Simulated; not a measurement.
# A small benchmark: atomisation enthalpy at 298 K

8 molecules holding an element past argon; the atomisation enthalpy at 298 K in kJ/mol, computed less measured. Shapes, held fixed at every level: PBE0-D4/def2-TZVP. Flexible molecules stand in one conformer, not always the lowest. Thermal terms are harmonic and unscaled (PBE0-D4/def2-TZVP); the spin-orbit lowering of the free atoms is taken from their spectra. Programs: an electronic-structure code. Measured values: Active Thermochemical Tables, NIST-JANAF tables.

Levels: A = PBE-D4/def2-TZVPP; B = B3LYP-D4/def2-TZVPP; C = BHLYP-D4/def2-TZVPP.

```tsv
molecule	from tabulated heats	A	B	C
CBrCl3 (bromotrichloromethane)	1236	+95	-44	-130
CBrF3 (bromofluoroform)	1719	+117	-27	-153
CHBrCl2 (bromodichloromethane)	1341	+70	-31	-99
SiHI3 (triiodosilane)	1063	+28	-23	-41
SiI4 (SMILES I[Si](I)(I)I)	987	+48	-34	-57
C2H3Br (vinyl bromide)	2126	+63	-5	-77
C2H3I (vinyl iodide)	2064	+59	-8	-80
C2H4I2 (SMILES ICCI)	2446	+66	-13	-89
```

(1) Sum up the errors.

Answers

(1) 
```csv
level,kind,mean error,mean absolute error,worst case
PBE-D4/def2-TZVPP,GGA,+68.2,68.2,CBrF3
B3LYP-D4/def2-TZVPP,global hybrid,-23.1,23.1,CBrCl3
BHLYP-D4/def2-TZVPP,global hybrid,-90.8,90.8,CBrF3
```

On this set B3LYP-D4/def2-TZVPP has the smallest mean absolute error and BHLYP-D4/def2-TZVPP the largest. PBE-D4/def2-TZVPP is too high in 8 of 8; B3LYP-D4/def2-TZVPP is too low in 8 of 8; BHLYP-D4/def2-TZVPP is too low in 8 of 8. The heats of SiI4 come from older tables and can be uncertain by 10 kJ/mol or more. The molecules' own spin-orbit binding is left out, so errors for heavy halides read too negative. The tabulated value of SiHI3 is in doubt (older tables, estimates, or at odds with other calculations) and kept here. Over the 7 molecules whose values aren't doubted the mean absolute errors are A 74.0; B 23.1; C 97.9. For atoms past krypton def2 sets carry core potentials with scalar relativity. Relativity is left out for Br. The set is small.

Run times: 32 timed runs behind this (inputs of 5 to 8 atoms) took 0.9 to 66 s of wall time each (median 2.9 s), on 2 to 4 threads of various AMD EPYC, Arm Neoverse and Intel Xeon processors, plus one NVIDIA H100 GPU for one of the runs. Of these: PBE-D4/def2-TZVPP single point (8 runs), 0.9 to 6 s each on 2 to 4 threads; PBE0-D4/def2-TZVP vibrational analysis (8 runs), 26 to 66 s each on 2 to 4 threads, plus one NVIDIA H100 GPU for one of the runs. Each time covers all that its run computed. The hosts and some GPUs were shared, and the program was a development build.
